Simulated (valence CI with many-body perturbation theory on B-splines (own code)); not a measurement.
## Md⁹⁵⁺ in brief

Calculated by relativistic CI+MBPT: four valence electrons over a frozen Dirac-Fock core [He], a basis of 9 s, 9 p, 8 d, 6 f, 3 g, 1 h functions for each j, with the one-electron correlation potential Σ1 (screened to all orders), the two-electron term Σ2, the three-electron term Σ3, Breit, model QED; selected single and double excitations, second order for the rest, scaled by the run's own slope (own B-spline code, finite nucleus).

The last digits are not significant, and no measured levels were compared; by estimate large intervals hold to a few tenths of a per cent, small ones and those within an open d or f shell to about a per cent.

Levels are named by their leading jj configuration (3d3/2^4 stands for four electrons in 3d with j = 3/2), which in mixed levels can hold well under half, so a name can repeat and another be missing.

Rates and lifetimes use the calculated energies. Strong lines usually hold to 10 to 20 %, long lifetimes can be off by a factor of two.

What is the ground level?

(2s^2 2p1/2^2) J=0, composition 67 % 2s2 2p2 3P + 33 % 2s2 2p2 1S.

Among levels below 25862 eV, which E1 lines absorb most strongly from the ground level?

to (2s^2 2p1/2 3d3/2) J=1 at 0.04986 nm, f = 0.887; to (2s 2p1/2^2 2p3/2) J=1 at 0.1757 nm, f = 0.489; to (2s 2p1/2^2 3p1/2) J=1 at 0.05318 nm, f = 0.282.

How well does LS coupling describe the low levels?

Among the lowest 20 levels the leading LS term, summed over configurations, holds 69 % on average. For single configurations the figures are 69 % in LS and 100 % in jj coupling. Terms mix most in the J = 1 level at 7056 eV, where the leading one holds 32 %.

Name the longest-lived excited levels whose lifetime is computed, and their main decay.

(2s^2 2p1/2 2p3/2) J=2 at 6415 eV lives 31.9 ps, mostly by E2 to (2s^2 2p1/2^2) J=0; (2s 2p1/2^2 2p3/2) J=2 at 6918 eV lives 12.8 ps, mostly by E1 to (2s^2 2p1/2 2p3/2) J=1.

What are the static dipole polarisabilities of the lowest levels?

(2s^2 2p1/2^2) J=0 9.82e-06 bohr³, of which the core gives 4.29e-08.

What is the ionisation energy?

39455 eV; NIST lists 39500 ± 400 eV (theoretical).

Where does the other parity begin?

At (2s 2p1/2^2 2p3/2) J=2, 6918 eV.

The calculation behind this took 19 s of wall time on one thread of Arm Neoverse V1. The host was shared, so the time is rough.
